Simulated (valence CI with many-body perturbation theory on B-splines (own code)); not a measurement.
# Ra¹⁵⁺: E2, M1 decay

Calculated by valence CI with perturbative core correlation (CI+MBPT): five valence electrons over a frozen Dirac-Fock core [Xe] 4f14, radial functions for each j: 7 s, 7 p, 8 d, 6 f, 4 g, 1 h, with the one-electron correlation potential Σ1, the two-electron term Σ2, the three-electron term Σ3, Breit, model QED; selected CI, second order for the rest, scaled by the run's own slope (own B-spline code, finite nucleus).

No measured levels were compared; by estimate terms of the open shell hold to 2 to 4 % of their energy, and close levels can change places. Among the levels kept, up to 830 cm⁻¹ of a level comes from second order outside the variational space, and about a tenth of that is noise between levels of different J, which matters for small intervals. Excitations out of the core, of the other parity, are not computed and may begin above about 64.8 eV (a cautious bound); beyond it only levels of the ground parity were kept, without lifetimes.

Lines 1 to 50 of 120 in falling wavelength, among levels below 522680 cm⁻¹, chosen from the decays that carry over 1 % of a level's rate. Wavelengths and rates use the calculated energies, so an error of 2000 cm⁻¹ moves a line at 11070 Å by 22 % and its rate by three times that or more. Electric multipoles are in the length gauge, E1 and E2 with the static RPA response of the core. S is in atomic units (e²a₀⁴ for E2 and M2, e²a₀⁶ for E3), for M1 in squared Bohr magnetons. Weak lines are less certain than strong ones. Lines between different terms over intervals too small for the method are left out, as are lines whose strength nearly cancels. Where a level lies close to another of its J and parity, the split of strength between their lines is uncertain.

Levels are named by their leading jj configuration (3d3/2^4 stands for four electrons in 3d with j = 3/2), which in mixed levels can hold well under half, so a name can repeat and another be missing. Letters in brackets count levels of one name in rising energy.

```tsv
λ vac (Å)	Upper	Lower	Type	A (s⁻¹)	S (a.u.)
24070	(5d3/2^3 5d5/2^2) J=11/2	(5d3/2^3 5d5/2^2) J=7/2 [a]	E2	2.16e-07	1.87e-02
19840	(5d3/2^3 5d5/2^2) J=9/2	(5d3/2^3 5d5/2^2) J=11/2	M1	1.47e+00	4.26e+00
11070	(5d3/2^3 5d5/2^2) J=7/2 [b]	(5d3/2^3 5d5/2^2) J=5/2 [b]	M1	6.38e+00	2.56e+00
11000	(5d3/2^2 5d5/2^3) J=13/2	(5d3/2^2 5d5/2^3) J=11/2	M1	5.04e+00	3.48e+00
10880	(5d3/2^3 5d5/2^2) J=9/2	(5d3/2^3 5d5/2^2) J=7/2 [a]	M1	1.05e+01	5.01e+00
9821	(5d3/2^3 5d5/2^2) J=5/2 [b]	(5d3/2^3 5d5/2^2) J=3/2 [a]	M1	1.15e+01	2.42e+00
7522	(5d3/2^3 5d5/2^2) J=1/2	(5d3/2^3 5d5/2^2) J=3/2 [a]	M1	7.27e+01	2.30e+00
6528	(5d3/2^2 5d5/2^3) J=1/2 [a]	(5d3/2^3 5d5/2^2) J=3/2 [b]	M1	4.03e+01	8.30e-01
5365	(5d3/2^3 5d5/2^2) J=7/2 [a]	(5d3/2^3 5d5/2^2) J=5/2 [a]	M1	8.22e+01	3.76e+00
4859	(5d3/2^2 5d5/2^3) J=7/2 [b]	(5d3/2^2 5d5/2^3) J=9/2 [a]	M1	1.22e+01	4.16e-01
4752	(5d3/2^3 5d5/2^2) J=7/2 [b]	(5d3/2^3 5d5/2^2) J=7/2 [a]	M1	2.78e+01	8.85e-01
4663	(5d3/2^2 5d5/2^3) J=5/2 [b]	(5d3/2^3 5d5/2^2) J=3/2 [b]	M1	6.64e+01	1.50e+00
4594	(5d3/2^2 5d5/2^3) J=3/2 [a]	(5d3/2^2 5d5/2^3) J=5/2 [a]	M1	7.21e+01	1.04e+00
4107	(5d3/2^3 5d5/2^2) J=3/2 [b]	(5d3/2^3 5d5/2^2) J=1/2	M1	2.19e+01	2.25e-01
3950	(5d3/2^2 5d5/2^3) J=1/2 [b]	(5d3/2^2 5d5/2^3) J=3/2 [a]	M1	1.40e+02	6.39e-01
3861	(5d3/2^2 5d5/2^3) J=9/2 [c]	(5d3/2^2 5d5/2^3) J=9/2 [b]	M1	1.46e+02	3.11e+00
3825	(5d3/2^2 5d5/2^3) J=7/2 [b]	(5d3/2^2 5d5/2^3) J=7/2 [a]	M1	5.48e+01	9.10e-01
3641	(5d3/2^3 5d5/2^2) J=3/2 [b]	(5d3/2^3 5d5/2^2) J=5/2 [b]	M1	5.31e+01	3.80e-01
3263	(5d3/2^3 5d5/2^2) J=5/2 [b]	(5d3/2^3 5d5/2^2) J=5/2 [a]	M1	4.66e+02	3.60e+00
3198	(5d3/2^2 5d5/2^3) J=9/2 [a]	(5d3/2^3 5d5/2^2) J=7/2 [b]	M1	2.15e+02	2.61e+00
3026	(5d3/2^2 5d5/2^3) J=3/2 [c]	(5d3/2^2 5d5/2^3) J=1/2 [b]	M1	8.56e+01	3.52e-01
2878	(5d3/2^2 5d5/2^3) J=7/2 [a]	(5d3/2^3 5d5/2^2) J=5/2 [b]	M1	4.33e+02	3.06e+00
2848	(5d3/2^2 5d5/2^3) J=5/2 [c]	(5d3/2^3 5d5/2^2) J=3/2 [b]	M1	5.28e+02	2.71e+00
2732	(5d3/2^3 5d5/2^2) J=5/2 [a]	(5d3/2^4 5d5/2) J=5/2	M1	1.90e+03	8.64e+00
2697	(5d3/2^2 5d5/2^3) J=5/2 [a]	(5d3/2^3 5d5/2^2) J=7/2 [a]	M1	4.38e+02	1.91e+00
2662	(5d3/2^2 5d5/2^3) J=7/2 [a]	(5d3/2^3 5d5/2^2) J=9/2	M1	6.36e+02	3.56e+00
2656	(5d3/2^3 5d5/2^2) J=3/2 [b]	(5d3/2^3 5d5/2^2) J=3/2 [a]	M1	1.32e+02	3.67e-01
2533	(5d3/2 5d5/2^4) J=7/2 [a]	(5d3/2^2 5d5/2^3) J=5/2 [c]	M1	3.64e+02	1.76e+00
2521	(5d3/2^2 5d5/2^3) J=1/2 [a]	(5d3/2^3 5d5/2^2) J=1/2	M1	1.28e+03	1.52e+00
2508	(5d3/2^2 5d5/2^3) J=5/2 [b]	(5d3/2^3 5d5/2^2) J=7/2 [b]	M1	3.18e+02	1.12e+00
2466	(5d3/2^2 5d5/2^3) J=11/2	(5d3/2^3 5d5/2^2) J=9/2	M1	2.87e+02	1.91e+00
2420	(5d3/2^2 5d5/2^3) J=3/2 [b]	(5d3/2^2 5d5/2^3) J=5/2 [a]	M1	1.21e+02	2.54e-01
2365	(5d3/2 5d5/2^4) J=5/2 [a]	(5d3/2^2 5d5/2^3) J=3/2 [a]	M1	5.21e+02	1.53e+00
2305	(5d3/2 5d5/2^4) J=7/2 [a]	(5d3/2^2 5d5/2^3) J=9/2 [b]	M1	3.98e+02	1.45e+00
2287	(5d3/2^2 5d5/2^3) J=3/2 [a]	(5d3/2^3 5d5/2^2) J=1/2	M1	1.88e+02	3.33e-01
2193	(5d3/2^2 5d5/2^3) J=11/2	(5d3/2^3 5d5/2^2) J=11/2	M1	1.63e+03	7.63e+00
2139	(5d3/2^2 5d5/2^3) J=7/2 [a]	(5d3/2^3 5d5/2^2) J=7/2 [a]	M1	9.66e+02	2.80e+00
2135	(5d3/2^2 5d5/2^3) J=9/2 [c]	(5d3/2^2 5d5/2^3) J=11/2	M1	3.41e+01	1.23e-01
2135	(5d3/2^2 5d5/2^3) J=3/2 [a]	(5d3/2^3 5d5/2^2) J=5/2 [b]	M1	8.06e+02	1.16e+00
2083	(5d3/2^2 5d5/2^3) J=7/2 [c]	(5d3/2^2 5d5/2^3) J=5/2 [a]	M1	4.18e+01	1.12e-01
2079	(5d3/2 5d5/2^4) J=11/2	(5d3/2^2 5d5/2^3) J=9/2 [b]	M1	4.22e+02	1.69e+00
2076	(5d3/2^2 5d5/2^3) J=9/2 [a]	(5d3/2^3 5d5/2^2) J=11/2	M1	6.42e+02	2.13e+00
2045	(5d3/2^2 5d5/2^3) J=5/2 [b]	(5d3/2^3 5d5/2^2) J=5/2 [b]	M1	1.44e+03	2.74e+00
2015	(5d3/2^2 5d5/2^3) J=9/2 [b]	(5d3/2^3 5d5/2^2) J=7/2 [b]	M1	3.49e+02	1.06e+00
1928	(5d3/2^2 5d5/2^3) J=7/2 [b]	(5d3/2^3 5d5/2^2) J=7/2 [b]	M1	3.35e+02	7.14e-01
1911	(5d3/2^2 5d5/2^3) J=9/2 [a]	(5d3/2^3 5d5/2^2) J=7/2 [a]	M1	9.76e+02	2.53e+00
1888	(5d3/2^2 5d5/2^3) J=1/2 [a]	(5d3/2^3 5d5/2^2) J=3/2 [a]	M1	2.07e+03	1.03e+00
1882	(5d3/2 5d5/2^4) J=7/2 [a]	(5d3/2^2 5d5/2^3) J=5/2 [b]	M1	1.16e+03	2.29e+00
1868	(5d3/2^2 5d5/2^3) J=5/2 [c]	(5d3/2^3 5d5/2^2) J=7/2 [b]	M1	1.04e+03	1.51e+00
1840	(5d3/2 5d5/2^4) J=5/2 [a]	(5d3/2^2 5d5/2^3) J=7/2 [a]	M1	1.85e+03	2.56e+00
```

Run time: the run behind this needed 26 min on one thread of Intel Xeon at 2.3 GHz. The host was shared with other jobs, which can slow a run.
